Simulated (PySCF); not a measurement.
**Ionisation energy of Bh(87+) by level of theory**

Bh(87+) [Ar] 3d2 (3F) → Bh(88+) [Ar] 3d1 (2D), as a difference of total energies. All numbers are calculated (PySCF 2.14, scalar relativity by spin-free X2C-1e, in an uncontracted even-tempered set (16 s from 35 bohr⁻², ratio 2.5; 13 p from 45 bohr⁻², ratio 2.5; 7 d from 45 bohr⁻², ratio 2.5; 4 f from 160 bohr⁻², ratio 2.7; 3 g from 240 bohr⁻², ratio 2.7)). Correlated levels: outer shells: [Ne] frozen; virtual orbitals above 40 to 60 times the deepest correlated orbital energy dropped. The calculations carry no spin-orbit coupling.

```tsv
method	ionisation energy (eV)
UHF	12837.5
LDA	12832.3
PBE	12835.3
PBE0	12836.3
r2SCAN	12839.4
PBEsol	12833.5
BP86	12836.5
MP2 (outer shells)	12837.4
SCS-MP2 (outer shells)	12837.3
```

Spin-orbit coupling is strong in these open shells (close to jj coupling). The scalar numbers leave it out and a first-order estimate fails, so it can dominate the gap to the real levels.

Breit and QED terms and the two-electron picture change are absent.

For comparison: 13070 ± 250 eV (theoretical estimate listed by NIST; NIST Atomic Spectra Database, ionization energies).
